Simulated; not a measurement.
Program: an electronic-structure code. Geometries: PBE0-D4/def2-TZVP. ΔE: electronic, gas phase. CCSD(T)/CBS is the MP2 limit (def2-TZVPP, def2-QZVPP) plus CCSD(T) − MP2 in def2-TZVPP, frozen cores. This one scheme is used for every species. DFT in def2-TZVPP. For Ga outer-core shells are correlated without core-valence functions, which leaves a few kJ/mol of doubt a bond. Scalar relativity is left out up to krypton. One conformer a species, not always the lowest. Close contacts that the SMILES don't draw, and that count in the energies: Ga···F 2.19 Å in `[F][GaH][CH2][GaH2]`.

`[F][GaH][CH2][GaH2]` + NH₃ → `N[CH2][GaH2]` + `[F][GaH2]`  (substitution at a C–Ga bond)

`[F][GaH][CH2][GaH2]`:

Z-matrix (Å, degrees):
```
Ga
Ga 1 2.873
F 1 2.192 2 40.2
C 1 2.019 2 41.9 3 -179.9
H 1 1.569 2 115.0 3 76.3
H 1 1.569 2 115.1 3 -76.2
H 2 1.550 1 159.9 3 -0.3
H 4 1.092 1 115.3 2 116.0
H 4 1.092 1 115.3 2 -116.0
```

NH₃:

Cartesian coordinates in Å:
```
N -0.219 -0.158 0.079
H 0.048 0.501 0.800
H 0.596 -0.722 -0.125
H -0.425 0.379 -0.754
```

`N[CH2][GaH2]`:

```xyz
9

N    -1.217    0.630   -0.440
C     0.000   -0.148   -0.625
Ga    0.876   -0.597    1.089
H    -1.056    1.441    0.142
H    -1.586    0.964   -1.323
H    -0.250   -1.100   -1.109
H     0.759    0.319   -1.277
H     0.512    0.224    2.383
H     1.961   -1.734    1.159
```

`[F][GaH2]`:

Cartesian coordinates in Å:
```
F -0.791 1.018 -1.002
Ga 0.061 -0.078 0.077
H -0.850 -0.734 1.154
H 1.581 -0.206 -0.230
```

Task: Is it downhill or uphill in electronic energy at CCSD(T)/CBS, and by how much? (An estimate is asked.)

Result: The calculation gave: Uphill: ΔE = +140.7 kJ/mol.

Task: What do these levels give: LDA (SPW92), PBE-D4, BLYP-D4, B2PLYP, PBE-QIDH, r2SCAN, PBE0, CAM-B3LYP, CCSD/def2-SVP, CCSD(T)/def2-SVP, HF/def2-TZVPP, CCSD(T)/def2-TZVPP? (An estimate is asked.)

Result: The calculation gave: LDA (SPW92) 137.5, PBE-D4 130.4, BLYP-D4 124.0, B2PLYP 130.4, PBE-QIDH 136.9, r2SCAN 139.5, PBE0 127.7, CAM-B3LYP 121.4, CCSD/def2-SVP 122.1, CCSD(T)/def2-SVP 125.4, HF/def2-TZVPP 108.5, CCSD(T)/def2-TZVPP 140.8 kJ/mol.

Task: What do rigid-rotor, harmonic-oscillator terms from PBE0-D4/def2-TZVP frequencies (298.15 K, 1 bar) make of the CCSD(T)/CBS value? (An estimate is asked.)

Result: the program gave: ΔZPE = -3.3 kJ/mol, ΔH = +135.4 kJ/mol, ΔS = 20 J/(mol·K), ΔG = +129.5 kJ/mol.

Largest T1 diagnostic among the species: 0.014.

Leaving LDA and LC-ωPBE aside and taking each functional with its dispersion term where it has one, the values, not all of them listed here, spread over 17.2 kJ/mol, from revPBE-D4 to r2SCAN-D4. LDA lies +10.9 kJ/mol from PBE without D4. From BLYP to BHLYP (50 % exact exchange), in def2-TZVPP and without D4, ΔE moves by +4.1 kJ/mol.

Wall times of runs on species here (4 to 9 atoms): PBE-D4/def2-TZVPP single point (4 runs), 1.1 to 2.8 s each on 2 to 4 threads; LC-wPBE/def2-TZVPP single point (4 runs), 0.75 to 3.1 s each on 2 to 4 threads; PBE0-D4/def2-TZVPP single point (4 runs), 0.46 to 3.6 s each on 2 to 4 threads; CCSD(T)/def2-QZVPP single point (2 runs), 7 to 10 s each on 2 threads, plus one NVIDIA H100 GPU for one of the runs; CCSD(T)/def2-TZVPP single point (4 runs), 1.6 s to 3.2 min each on 2 to 4 threads; PBE0-D4/def2-TZVP vibrational analysis (4 runs), 7.5 s to 2.3 min each on 2 to 4 threads. They ran on various AMD EPYC, Arm Neoverse and Intel Xeon processors (where recorded). Some hosts and some GPUs were shared, and the program was a development build.
